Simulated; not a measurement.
Fm+, configuration [Rn] 5f12 6d1 (not the ground configuration).

Calculated with a radial shooting solver on a logarithmic mesh with Libxc functionals: Dirac Kohn-Sham, PBEsol, spin-unpolarised, spherical densities, point nucleus; open shells fill j = l - 1/2 first.

Energy parts (Ry):
| part | energy |
|---|---|
| total | -69829.3940 |
| kinetic | 90560.7694 |
| electron-nucleus | -184968.9811 |
| Hartree | 25685.3641 |
| exchange-correlation | -1106.5464 |

Orbitals (lengths in bohr, moments of r in powers of bohr; r(max) is where P^2 peaks; r(90%) holds 90 % of the orbital's charge):
orbital,occ.,eigenvalue (Ry),r(max),r(90%),small-component weight
1s1/2,2,-10475.64,0.006888,0.0224,1.56e-01
2s1/2,2,-2021.412,0.04244,0.0787,3.74e-02
2p1/2,2,-1953.113,0.02950,0.0677,3.75e-02
2p3/2,4,-1522.896,0.03956,0.0828,3.05e-02
3s1/2,2,-523.5376,0.1205,0.191,1.30e-02
3p1/2,2,-492.7233,0.1110,0.184,1.29e-02
3p3/2,4,-391.4253,0.1308,0.212,1.08e-02
3d3/2,4,-344.7456,0.09984,0.188,1.07e-02
3d5/2,6,-325.3183,0.1049,0.196,1.03e-02
4s1/2,2,-139.7768,0.2672,0.400,4.86e-03
4p1/2,2,-125.6107,0.2626,0.400,4.75e-03
4p3/2,4,-98.10405,0.3000,0.454,3.95e-03
4d3/2,4,-76.24619,0.2865,0.456,3.74e-03
4d5/2,6,-71.37330,0.2968,0.471,3.55e-03
4f5/2,6,-42.55908,0.2475,0.464,3.21e-03
4f7/2,8,-41.20559,0.2519,0.472,3.13e-03
5s1/2,2,-32.36452,0.5435,0.799,1.69e-03
5p1/2,2,-26.54155,0.5548,0.830,1.58e-03
5p3/2,4,-19.40376,0.6293,0.946,1.28e-03
5d3/2,4,-11.01460,0.6659,1.06,1.06e-03
5d5/2,6,-9.96219,0.6892,1.10,9.92e-04
6s1/2,2,-4.80582,1.141,1.79,4.05e-04
6p1/2,2,-3.09178,1.238,2.04,3.20e-04
6p3/2,4,-2.01971,1.464,2.48,2.15e-04
5f5/2,6,-0.84762,0.8182,1.79,5.19e-04
5f7/2,6,-0.70420,0.8361,1.89,4.87e-04
6d3/2,1,-0.43612,2.176,4.84,6.43e-05
6d5/2,0,-0.39453,2.352,5.25,5.34e-05

The highest occupied level is 6d3/2 at -5.934 eV. Summed over all electrons, <r^2> = 64.80 bohr^2, which gives a Langevin (diamagnetic) susceptibility term of -51.3 x 10^-6 cm^3/mol.

Run on one thread of a shared host, so times are rough (Arm Neoverse N1): 0.32 s of CPU time, 0.32 s wall, 16 iterations on 2648 mesh points.
